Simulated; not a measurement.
Values are calculated unless marked as measured or tabulated.
Polarisability of neutral americium, [Rn] 5f7 7s2, at imaginary frequency. Code: a radial shooting solver on a logarithmic mesh with Libxc functionals. Model: scalar-relativistic Kohn-Sham, LDA (Slater exchange, Perdew-Wang correlation), spin-polarised, spherical densities, finite nucleus; open shells are filled with parallel spins first (spin-orbit coupling, left out, can overturn this in heavy ions); Fermi nuclear charge, rms radius 5.9048 fm. Response by self-consistent Sternheimer equations with the Hartree and adiabatic LDA kernel, the relativistic mass of each level held fixed and spin-orbit coupling left out.

w (hartree)  alpha1(iw) (bohr^3)
0.00266                    136.8
0.0143                     135.3
0.0360                     127.5
0.0697                     108.1
0.118                      79.49
0.186                      52.02
0.280                      32.41
0.413                      20.35
0.605                      13.14
0.892                      8.539
1.35                       5.325
2.12                       3.019
3.59                       1.463
6.94                      0.5397
17.5                      0.1188

Static values: alpha1 = 136.8 bohr^3 (20.28 angstrom^3; uncoupled 265.5). Recommended static value: 131 bohr^3 (Schwerdtfeger and Nagle, 2023 table).

Timing: the calculation behind this needed 3.6 s of wall time on one thread (processor not recorded).
